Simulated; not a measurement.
Np3+, 90 electrons, occupied as [Rn] 5f4 (the NIST ground configuration). Method: scalar-relativistic Kohn-Sham, r2SCAN, spin-polarised, spherical densities, finite nucleus; open shells are filled with parallel spins first (spin-orbit coupling, left out, can overturn this in heavy ions); meta-GGA in the generalised Kohn-Sham scheme; Fermi nuclear charge, rms radius 5.7436 fm; computed with a radial shooting solver on a logarithmic mesh with Libxc functionals.

Local quantities along the radius. ELF = 1/(1 + alpha^2) is the electron localisation function; alpha = (tau - tau_W)/tau_unif compares the Pauli kinetic energy density with that of the uniform gas (summed over spins). tau is taken from the large components.

```
   r/bohr * ELF (the largest magnitude, 1, reaches the edge; | marks zero)
0.0008526 |                                                      *
 0.001156 |                                                      *
 0.001566 |                                                      *
 0.002122 |                                                      *
   0.0029 |                                                      *
  0.00393 |                                                      *
 0.005326 |                                                     *
 0.007218 |                                                    *
 0.009782 |                                              *
  0.01326 |                              *
  0.01797 |                  *
  0.02435 |                       *
    0.033 |                                     *
  0.04473 |                                       *
  0.06062 |                         *
  0.08281 |                    *
   0.1122 |                                    *
   0.1521 |                               *
   0.2061 |                *
   0.2794 |                                    *
   0.3786 |                                 *
   0.5131 |                *
   0.6954 |                                 *
   0.9425 |                           *
    1.277 |                      *
    1.745 |                                 *
    2.365 |                        *
    3.205 |   *
    4.344 *
    5.887 *
```

On this mesh the ELF has minima near r = 0.018, 0.071, 0.21, 0.51, 1.1 bohr, which separate the shells, and maxima near 0.038 (0.74), 0.13 (0.70), 0.33 (0.72), 0.81 (0.63), 1.7 (0.62).

Timing: the calculation behind this took 0.32 s of wall time on one thread of AMD EPYC 7R43. The host was shared with other jobs, which can slow a run.
